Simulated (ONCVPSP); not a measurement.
# Cutoff test, astatine, ONCV

```json
{
  "Element": "At (Z = 85)",
  "Generator": "ONCVPSP 4.0.1",
  "Type": "optimised norm-conserving Vanderbilt (ONCV)",
  "Functional": "PBE",
  "Relativity": "scalar-relativistic",
  "Frozen core": "[Kr] 4d10 4f14",
  "Valence charge": "25",
  "Reference configuration": "5s2 5p6 5d10 6s2 6p5",
  "Partial waves": "5s+6s: rc 1.25 bohr, ncon 3, nbas 7, qcut 9.4 1/bohr, 2 projectors; 5p+6p: rc 1.20 bohr, ncon 3, nbas 7, qcut 9.8 1/bohr, 2 projectors; 5d: rc 1.75 bohr, ncon 4, nbas 8, qcut 9.4 1/bohr, 1 projector",
  "Local potential": "polynomial inside 1.10 bohr (lpopt 5, dvloc0 2 Ha)",
  "Core correction": "none"
}
```

For each optimised wave give the share of its norm inside rc, the residual kinetic energy above qcut (Ha) and the cutoffs (Ha) for errors of 10, 1, 0.1 and 0.01 mHa per electron.

```tsv
wave	norm inside rc	residual KE	10 mHa	1 mHa	0.1 mHa	0.01 mHa
5s	0.954	1.7e-05	28.3	34.8	39.8	68.1
6s	0.106	2.9e-05	27.5	35.2	41.1	62.1
5p	0.855	4.9e-05	28.7	38.4	45.2	123.5
6p	0.044	2.5e-05	14.6	34.8	43.5	62.4
5d	0.923	1.3e-07	24.2	29.8	34.5	38.2
```

The occupied waves need 38 Ha and 45 Ha for 1 and 0.1 mHa.

Run time: the ONCVPSP run behind this needed 3.4 s (wall time) on one thread (processor not recorded).
